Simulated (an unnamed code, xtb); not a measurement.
## A geometry optimisation of CFSiSn with r2SCAN-D4/def2-SVP

The starting geometry of this gas-phase doublet has its atoms placed at random.

```tsv
atom	x (Å)	y (Å)	z (Å)
C	1.2362	-1.0635	0.6027
F	-0.7007	0.9579	-1.3270
Si	-0.7425	-1.7195	0.3094
Sn	-0.3529	1.2957	0.7555
```

Guess where an optimisation with r2SCAN-D4/def2-SVP ends from this start.

It ends as a structure given below by its coordinates. Distances that change by over a tenth: C1–Si3 (2.11 → 1.73 Å). Contacts that close: C1–Sn4 (2.85 → 2.15 Å).

The energy falls by 2.65 eV over 16 steps:

| step | E − E(last) (eV) |
| --- | --- |
| 1 | 2.653 |
| 3 | 0.644 |
| 4 | 0.249 |
| 6 | 0.092 |
| 8 | 0.066 |
| 9 | 0.059 |
| 11 | 0.025 |
| 13 | 0.001 |
| 14 | 0.000 |
| 16 | 0.000 |

Final geometry (Å):

```yaml
atoms:
  - { symbol: C, position_ang: [0.0972, -0.8302, 0.4782] }
  - { symbol: F, position_ang: [-0.9136, 1.5439, -1.1185] }
  - { symbol: Si, position_ang: [-0.0202, -2.5503, 0.5503] }
  - { symbol: Sn, position_ang: [0.2768, 1.3072, 0.4307] }
```

From the same start GFN2-xTB reaches the same bonding as this run.

From so rough a start the end depends on the optimiser's path, so another program may land elsewhere. The end wasn't checked by frequencies. Open shells are spin-unrestricted. Atoms past krypton carry core potentials, without spin–orbit terms. Run with the unnamed code, 4.5 min on 1 thread of Intel(R) Xeon(R) Processor @ 2.50GHz (Skylake/Cascade Lake) (shared host).
